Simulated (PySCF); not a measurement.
## Exercise with solution: oscillator strength and radiative lifetime

Al2(mu-OH)2(H)4 (Al₂H₆O₂), SMILES [OH][AlH2].[OH][AlH2] (of the two monomers; the molecule is their bridged dimer), neutral, multiplicity 1.

The structure is a stationary point at TPSSh-D3(BJ)/def2-SVP. A frequency run showed that this geometry is not a minimum. The isomer is the one that the SMILES or the coordinates give; other isomers of the formula were not compared.

PySCF 2.14.0 with TDDFT-M06-2X/def2-SVPD puts the first singlet state with f over 0.02 at 6.82 eV (vertical), with the transition dipole (-0.378, 0.000, 0.000) in atomic units.

**Question.** Find the oscillator strength, the wavelength and the radiative lifetime that this transition would have in vacuum if emission retraced absorption.

**Answer.** 
|μ|² = 0.1429 au, so |μ| = 0.96 D. ΔE = 6.82/27.211 = 0.2506 hartree. f = (2/3) ΔE |μ|² = 0.024 (the program prints 0.024).
λ = 1239.84/6.82 = 182 nm; ν = 55007 cm⁻¹.
Einstein's coefficient A = 0.6670 ν² f s⁻¹ (ν in cm⁻¹) = 4.8e7 s⁻¹, so τ = 1/A = 21 ns. This state is S3; the lower singlets have f = 0.000, 0.000. The figure is the radiative limit of this one transition; relaxation, internal conversion, crossing to triplets and a medium change what is measured.
